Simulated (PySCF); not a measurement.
Excitations are Tamm–Dancoff values on a coarser integration grid. The basis has no diffuse functions, so Rydberg states are missing or too high.

Cartesian coordinates (Å):
SMILES: [C]1([SnH2][CH]=CC=1)c1cccs1
```xyz
18

C      2.6786    -1.0487     0.0523
C      3.3183     0.1342     0.1657
Sn     1.8236     1.6540     0.2330
C      0.4467    -0.0066     0.0579
C     -0.9956     0.0288     0.0115
C     -1.9200    -0.9960    -0.1024
C     -3.2615    -0.5432    -0.1117
C     -3.3633     0.8229    -0.0053
S     -1.8195     1.5543     0.1060
C      1.2119    -1.1271    -0.0032
H      3.2332    -1.9939    -0.0023
H      4.4067     0.2041     0.2079
H      1.7066     2.5191     1.7038
H      1.8012     2.7353    -1.0921
H     -1.6329    -2.0454    -0.1772
H     -4.1277    -1.2013    -0.1943
H     -4.2661     1.4314     0.0131
H      0.7600    -2.1219    -0.0955
```
Charge 0, multiplicity 1.

### Question
What T1 excitation (TDA), dipole moment, brightest of the four lowest singlets (TDA), HOMO and S1 oscillator strength does PySCF with ωB97X-D3(BJ)/def2-TZVP // PBE0-D3(BJ)/def2-SVP give?

### Answer

```
Quantity                                       Result
-------------------------------------------  --------
T1 excitation (TDA)                           2.22 eV
dipole moment                                  0.66 D
brightest of the four lowest singlets (TDA)   3.93 eV
HOMO                                         -7.91 eV
S1 oscillator strength                          0.462
```
